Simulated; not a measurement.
Reactions of CH$_{6}$OSi$_{2}$, SMILES `O=C[SiH2][SiH3]`.

Isolated molecules relaxed with PBE0-D4/def2-TZVP; ΔE leaves out vibrations. CCSD(T)/CBS adds triple-zeta CCSD(T) − MP2 to the extrapolated MP2 energy (def2 sets, frozen cores). This one scheme is used for every species. Elements past krypton have def2 core potentials. For Br, Sn outer-core shells are correlated without core-valence functions, which leaves a few kJ/mol of doubt a bond. Scalar relativity is left out up to krypton. Each species was taken in one conformer, which may not be the lowest.

Task: Order these by ΔE at CCSD(T)/CBS, lowest first. (Estimate.)
A. `O=C[SiH2][SiH3]` + `BCOCO` → `OCOC[SiH3]` + `B[SiH2]C=O`
B. `O=C[SiH2][SiH3]` + `[CH3][Sn]([CH3])([F])[F]` → `C[SiH2]C=O` + `[CH3][Sn]([F])([F])[SiH3]`
C. `O=C[SiH2][SiH3]` + `CBOC` → `COB[SiH2][SiH3]` + `CC=O`
D. `O=C[SiH2][SiH3]` + H₂O → `O[SiH2][SiH3]` + `C=O`
E. `O=C[SiH2][SiH3]` + `F[CH]([SiH3])[SnH3]` → `O=C[SiH2][SiH2][SiH3]` + `F[CH2][SnH3]`
F. `O=C[SiH2][SiH3]` + `OC(F)[SiH2]Br` → `OC(F)[SiH2][SiH3]` + `O=C[SiH2]Br`

Result: D (-92.3 kJ/mol), B (-31.5 kJ/mol), E (-22.1 kJ/mol), F (+2.7 kJ/mol), C (+11.5 kJ/mol), A (+47.8 kJ/mol).

Largest T1 diagnostic: 0.016, for `B[SiH2]C=O`.

Wall-clock times of runs on species here: PBE0-D4/def2-TZVP vibrational analysis (12 runs), 0.8 s to 6.5 min each. They ran on 2 to 4 threads of various AMD EPYC, Arm Neoverse and Intel Xeon processors (where recorded). Some shared hosts; development build.
